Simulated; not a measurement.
Values are calculated unless marked as measured or tabulated.
Question: All-electron atom: Pa80+ in [Ne] 3s1 (the NIST ground configuration). Code: a radial shooting solver on a logarithmic mesh with Libxc functionals. Model: Dirac Kohn-Sham, LB94 model potential, spin-unpolarised, spherical densities, finite nucleus; Fermi nuclear charge, rms radius 5.6995 fm. Some entries of the table are withheld. Estimate them.

| orbital | occ. | eigenvalue (eV) | <r> (bohr) |
|---|---|---|---|
| 1s1/2 | 2 | -121168.8 | 0.01385 |
| 2s1/2 | 2 | -28778.76 | 0.05671 |
| 2p1/2 | 2 | (1) | (2) |
| 2p3/2 | 4 | (3) | (4) |
| 3s1/2 | 1 | -11883.07 | 0.1377 |
| 3p1/2 | 0 | (5) | 0.1278 |
| 3p3/2 | 0 | (6) | 0.1422 |
| 4s1/2 | 0 | -6418.120 | 0.2561 |

Answer: 
(1) 2p1/2 eigenvalue (eV): -28170.92
(2) 2p1/2 <r> (bohr): 0.04586
(3) 2p3/2 eigenvalue (eV): -24412.45
(4) 2p3/2 <r> (bohr): 0.05561
(5) 3p1/2 eigenvalue (eV): -11681.16
(6) 3p3/2 eigenvalue (eV): -10626.29

Timing: the run behind this needed 0.05 s on one thread (processor not recorded).
